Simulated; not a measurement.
Ionisation ladder of einsteinium, from Es88+ to Es98+. Each ion is in the ground configuration listed by NIST, and IE = E(next ion) - E(this ion), with E = 0 for the bare nucleus. All-electron calculation, Dirac Kohn-Sham, PBE, spin-unpolarised, spherical densities, finite nucleus; open shells fill j = l - 1/2 first; Fermi nuclear charge, rms radius 5.85 fm (estimated from 0.836 A^(1/3) + 0.57 fm). Program: a radial shooting solver on a logarithmic mesh with Libxc functionals.

species,configuration,E (hartree),"IE, Delta-SCF (eV)",-e(HOMO) (eV),HOMO,<r> HOMO (bohr),"IE, NIST (eV)",kind,error (eV)
Es88+,[Ne] 3s1,-22177.5632,14702.3,14609.7,3s1/2,0.122,14700,theory,+2.3
Es89+,[Ne],-21637.2645,29757,29524,2p3/2,0.0505,29700,theory,+57.0
Es90+,[He] 2s2 2p5,-20543.7157,30225,29991,2p3/2,0.0502,30100,theory,+124.8
Es91+,[He] 2s2 2p4,-19432.9731,30694,30459,2p3/2,0.0500,30700,theory,-6.1
Es92+,[He] 2s2 2p3,-18304.9915,31164,30929,2p3/2,0.0498,31100,theory,+63.6
Es93+,[He] 2s2 2p2,-17159.7494,37641,37339,2p1/2,0.0390,37400,theory,+241.4
Es94+,[He] 2s2 2p1,-15776.4530,38246,37944,2p1/2,0.0388,38100,theory,+145.8
Es95+,[He] 2s2,-14370.9476,39099,38867,2s1/2,0.0486,38900,theory,+199.1
Es96+,[He] 2s1,-12934.0826,39553,39329,2s1/2,0.0484,39451,theory,+102.0
Es97+,[He],-11480.5227,155296,154327,1s1/2,0.0121,154344,theory,+952.3
Es98+,1s1,-5773.4900,157105,156250,1s1/2,0.0121,156927,theory,+177.7

Reference values: NIST Atomic Spectra Database (exp. = measured, semi-emp. = semi-empirical, theory = theoretical value adopted there). Errors are taken from the NIST values before rounding. The ionisation energy per charge of the ion left behind rises most, in proportion, at Es97+ ([He]), from 407.77 to 1584.7 eV. Spin polarisation and multiplet splitting are left out, so open shells lie too high by an amount that depends on their filling.

Beside tabulated values, note that spin-unpolarised runs miss the spin-polarisation part of the exchange energy of open shells.

Timing: 11 timed runs behind this took 0.02 to 0.05 s of wall time each (median 0.03 s), on one thread (processor not recorded).
